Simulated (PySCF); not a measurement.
# Computed properties of C3H2O, SMILES O=C=C=C

C3H2O, SMILES C=C=C=O. The structure is a stationary point at r2SCAN-D4/def2-SVP. One conformer was computed; it need not be the lowest. All values are computed for the isolated molecule unless a solvent is named; none is compared with measurement here.

**Structure.** The optimised structure has Cs symmetry. All 12 harmonic modes at r2SCAN-D4/def2-SVP (PySCF) are real, so it is a minimum. With heavy atoms numbered as in [CH2:1]=[C:2]=[C:3]=[O:4], the shortest bond between them is C3–O4 at 1.174 Å and the longest C1–C2 at 1.331 Å.

**Vibrations.** The strongest infrared lines (harmonic, unscaled, degenerate partners summed) lie at 2270 cm⁻¹ (806 km/mol, C 84 %, O 16 %), 3072 cm⁻¹ (29 km/mol, H 95 %), 148 cm⁻¹ (21 km/mol, C 68 %, H 21 %, O 11 %). The softest mode is at 148 cm⁻¹ and the zero-point energy is 23.3 kcal/mol.

**Electronic structure.** PBE0/def2-TZVPD (PySCF) places the frontier levels at -6.88 and -2.85 eV, a gap of 4.03 eV, and gives a dipole moment of 2.60 D and a mean polarisability of 43.6 bohr³. PBE/def2-TZVPD (PySCF) at the same geometry gives -5.66 and -3.77 eV, so its gap is 2.14 eV narrower. An orbital gap is neither the optical nor the fundamental gap.

**Excitations.** TDDFT-B3LYP/def2-SVPD (PySCF) has S1 at 2.07 eV (598 nm, f = 0.000, dark); the most intense of the 10 singlets computed lies at 8.01 eV (f = 0.75). T1 (TDA) is at 1.72 eV. TDDFT-PBE/def2-SVPD (PySCF) puts S1 at 2.02 eV.

**NMR.** GIAO shifts at KT2/pcSseg-2 (PySCF) (non-relativistic, atoms alike by connectivity averaged): ¹³C from 174.7 to 233.6 ppm against TMS; ¹H at 8.9 ppm against TMS.

**Solvation.** SMD-ωB97X/6-31G* (PySCF) gives 0.9 kcal/mol in water, -2.6 kcal/mol in tetrahydrofuran, -2.6 kcal/mol in cyclohexanone (1 M in both phases, gas-phase geometry); of these solvents tetrahydrofuran holds the molecule best.
